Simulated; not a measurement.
U LX, configuration [Ar] 3d10 4s2 4p3.

Calculated with a radial shooting solver on a logarithmic mesh with Libxc functionals: Dirac Kohn-Sham, relativistic LDA (MacDonald-Vosko exchange, VWN5 correlation), spin-unpolarised, spherical densities, finite nucleus; open shells fill j = l - 1/2 first; Fermi nuclear charge, rms radius 5.8571 fm.

Energy parts (Ry):
part                        energy
total                  -50255.8361
kinetic                 62327.8287
electron-nucleus      -120578.8260
Hartree                  8513.1136
exchange-correlation     -517.9524

Orbitals (lengths in bohr, moments of r in powers of bohr; r(90%) holds 90 % of the orbital's charge):
orbital  occ.  eigenvalue (Ry)      <r^2>  r(90%)      <r>
1s1/2       2        -8690.044  0.0002648  0.0254  0.01373
2s1/2       2        -1830.686   0.003883  0.0897  0.05674
2p1/2       2        -1777.618   0.002672  0.0777  0.04592
2p3/2       4        -1499.875   0.003824  0.0910  0.05603
3s1/2       2        -640.0660    0.02433   0.214   0.1455
3p1/2       2        -616.3826    0.02175   0.206   0.1363
3p3/2       4        -549.7085    0.02729   0.229   0.1534
3d3/2       4        -512.9295    0.02026   0.204   0.1318
3d5/2       6        -499.0818    0.02171   0.210   0.1368
4s1/2       2        -312.1070    0.09400   0.409   0.2886
4p1/2       2        -301.6044    0.09109   0.406   0.2830
4p3/2       1        -278.5280     0.1070   0.438   0.3071
4d3/2       0        -262.7044    0.09798   0.426   0.2923
4d5/2       0        -257.8561     0.1022   0.434   0.2988
5s1/2       0        -184.2230     0.2618   0.671   0.4832

The highest occupied level is 4p3/2 at -3789.6 eV. The density falls to 0.001 e/bohr^3 at r = 0.76 bohr. For comparison, the ionisation energy in NIST's Atomic Spectra Database is 3827 eV (theoretical). In exact Kohn-Sham theory the highest level is minus the ionisation energy; the functional's error, spin-orbit coupling or QED terms that a run lacks, the filling of open shells and the uncertainty of a tabulated value can all part the two.

Beside tabulated values, note that spin-unpolarised runs miss the spin-polarisation part of the exchange energy of open shells.

The run behind this took 0.1 s (wall time) on one thread (processor not recorded).
